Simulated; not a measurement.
Reactions of CH9NOSi2, SMILES `N[SiH2][SiH2]CO`.

Program: an electronic-structure code. Geometries: PBE0-D4/def2-TZVP. ΔE: electronic, gas phase. CCSD(T)/CBS is the MP2 limit (def2-TZVPP, def2-QZVPP) plus CCSD(T) − MP2 in def2-TZVPP, frozen cores. This one scheme is used for every species. DFT in def2-TZVPP. B3LYP here is the variant with VWN-RPA as its local correlation; programs differ in this. Elements past krypton have def2 core potentials. For Ge, Sb, Se outer-core shells are correlated without core-valence functions, which leaves a few kJ/mol of doubt a bond. Scalar relativity is left out up to krypton. One conformer a species, not always the lowest.

```json
{"reaction": "`N[SiH2][SiH2]CO` + `C=[N][SbH2]` → `C=N[SiH2]N` + `OC[SiH2][SbH2]`", "B3LYP-D4 (kcal/mol)": "-27.0", "MP2/CBS(def2) (kcal/mol)": "-30.7", "CCSD/CBS(def2) (kcal/mol)": "-28.9", "CCSD(T)/CBS(def2) (kcal/mol)": "-28.4"}
{"reaction": "`N[SiH2][SiH2]CO` → `C[Si](N)(O)[SiH3]`", "B3LYP-D4 (kcal/mol)": "-54.8", "MP2/CBS(def2) (kcal/mol)": "-58.7", "CCSD/CBS(def2) (kcal/mol)": "-56.5", "CCSD(T)/CBS(def2) (kcal/mol)": "-56.4"}
{"reaction": "`N[SiH2][SiH2]CO` + H₂ → CH₃OH + `N[SiH2][SiH3]`", "B3LYP-D4 (kcal/mol)": "-10.2", "MP2/CBS(def2) (kcal/mol)": "-9.1", "CCSD/CBS(def2) (kcal/mol)": "-11.6", "CCSD(T)/CBS(def2) (kcal/mol)": "-10.2"}
{"reaction": "`N[SiH2][SiH2]CO` → `C[SiH2]O[SiH2]N`", "B3LYP-D4 (kcal/mol)": "-81.6", "MP2/CBS(def2) (kcal/mol)": "-87.6", "CCSD/CBS(def2) (kcal/mol)": "-84.7", "CCSD(T)/CBS(def2) (kcal/mol)": "-83.5"}
{"reaction": "`N[SiH2][SiH2]CO` + `CNCO` → `OC[SiH2][SiH2]O` + `CNCN`", "B3LYP-D4 (kcal/mol)": "-10.8", "MP2/CBS(def2) (kcal/mol)": "-12.2", "CCSD/CBS(def2) (kcal/mol)": "-11.6", "CCSD(T)/CBS(def2) (kcal/mol)": "-11.5"}
{"reaction": "`N[SiH2][SiH2]CO` + H–F → `N[SiH2][SiH2]F` + CH₃OH", "B3LYP-D4 (kcal/mol)": "-34.6", "MP2/CBS(def2) (kcal/mol)": "-33.6", "CCSD/CBS(def2) (kcal/mol)": "-34.7", "CCSD(T)/CBS(def2) (kcal/mol)": "-33.4"}
{"reaction": "`N[SiH2][SiH2]CO` + `B[NH][GeH3]` → `BN[SiH2]CO` + `N[SiH2][GeH3]`", "B3LYP-D4 (kcal/mol)": "-15.3", "MP2/CBS(def2) (kcal/mol)": "-16.1", "CCSD/CBS(def2) (kcal/mol)": "-15.8", "CCSD(T)/CBS(def2) (kcal/mol)": "-15.4"}
{"reaction": "`N[SiH2][SiH2]CO` → `CO[SiH2][SiH2]N`", "B3LYP-D4 (kcal/mol)": "-25.2", "MP2/CBS(def2) (kcal/mol)": "-25.3", "CCSD/CBS(def2) (kcal/mol)": "-25.1", "CCSD(T)/CBS(def2) (kcal/mol)": "-24.6"}
{"reaction": "`N[SiH2][SiH2]CO` + `O=CO` → `O=CO[SiH2]CO` + `N[SiH3]`", "B3LYP-D4 (kcal/mol)": "-21.8", "MP2/CBS(def2) (kcal/mol)": "-24.5", "CCSD/CBS(def2) (kcal/mol)": "-23.6", "CCSD(T)/CBS(def2) (kcal/mol)": "-22.8"}
{"reaction": "`N[SiH2][SiH2]CO` + H₂Se → `N[SiH2][SiH2][SeH]` + CH₃OH", "B3LYP-D4 (kcal/mol)": "-21.0", "MP2/CBS(def2) (kcal/mol)": "-23.8", "CCSD/CBS(def2) (kcal/mol)": "-22.1", "CCSD(T)/CBS(def2) (kcal/mol)": "-22.0"}
```

Largest T1 diagnostic: 0.016, for `O=CO`.

Wall-clock times of runs on species here (2 to 14 atoms): PBE0-D4/def2-TZVPP single point (23 runs), 0.05 to 7.5 s each on 2 to 4 threads, plus one NVIDIA H100 GPU for one of the runs; CCSD(T)/def2-QZVPP single point (7 runs), 0.15 s to 8 min each on 2 to 4 threads, plus one NVIDIA H100 GPU for one of the runs; PBE0-D4/def2-TZVP relaxation (23 runs), 0.15 s to 2.2 min each on 2 to 4 threads, plus one NVIDIA H100 GPU for one of the runs; CCSD(T)/def2-TZVPP single point (23 runs), 0.1 s to 12 min each on 2 to 4 threads, plus one NVIDIA H100 GPU for 2 of the runs. They ran on various AMD EPYC, Arm Neoverse and Intel Xeon processors (where recorded). Some hosts and some GPUs were shared with other jobs. The program was a development build.
